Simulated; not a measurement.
The numbers below are computed, except where a source is named.
Task: Excited configurations of the mendelevium ion Md6+: one electron is placed in a higher orbital outside [Rn] 5f8. The ground configuration is [Rn] 5f9. Code: a radial shooting solver on a logarithmic mesh with Libxc functionals. Model: Dirac Kohn-Sham, LDA (Slater exchange, Perdew-Wang correlation), spin-unpolarised, spherical densities, finite nucleus; open shells are shared between the two j in proportion to 2j + 1; Fermi nuclear charge, rms radius 5.89 fm (estimated from 0.836 A^(1/3) + 0.57 fm). Excitation = E - E(ground); binding = E(ion) - E, where the ion is the core of charge +7; n* = 7/sqrt(2 binding) in atomic units. These energies are relativistic, and a one-electron ion of charge +7 with no core already has n* below n in this formula (Dirac formula, point nucleus, mean over j: 6d 6.000, 6f 6.000, 7s 6.999, 7p 6.999, 7d 7.000, 7f 7.000). The quantum defect is therefore taken as that value minus n*, so that it holds no relativistic shift of the bare ion. Eigenvalue and <r> are those of j = l + 1/2.

| outer orbital | excitation (eV) | binding (eV) | n* | quantum defect | eigenvalue (eV) | <r> (bohr) |
|---|---|---|---|---|---|---|
| 6f | 59.387 | 40.792 | 4.043 | 1.957 | -36.813 | 2.718 |
| 7s | 36.148 | 64.031 | 3.227 | 3.772 | -59.498 | 2.338 |
| 7p | 48.431 | 51.747 | 3.589 | 3.410 | -46.197 | 2.843 |
| 7d | 62.173 | 38.006 | 4.188 | 2.811 | -34.967 | 3.505 |
| 7f | 74.051 | 26.127 | 5.051 | 1.948 | -24.104 | 4.747 |

Estimate the row for 6d.

Result: excitation (eV) 29.463; binding (eV) 70.716; n* 3.070; quantum defect 2.929; eigenvalue (eV) -63.573; <r> (bohr) 1.820. The Delta-SCF ionisation energy is 100.18 eV (NIST Atomic Spectra Database: 96 eV, theoretical). Self-interaction in the functional shifts the binding energies and quantum defects, so they are the method's values and not measured ones. Spin polarisation and multiplet splitting are left out, so open shells lie too high by an amount that depends on their filling. Sharing an open shell by 2j + 1 raises it above the true ground level by a part of the spin-orbit splitting, which enters the differences from NIST.

Beside tabulated values, note that spin-unpolarised runs miss the spin-polarisation part of the exchange energy of open shells.

Timing: 8 timed runs behind this took 0.18 to 0.22 s of wall time each (median 0.21 s), on one thread (processor not recorded).
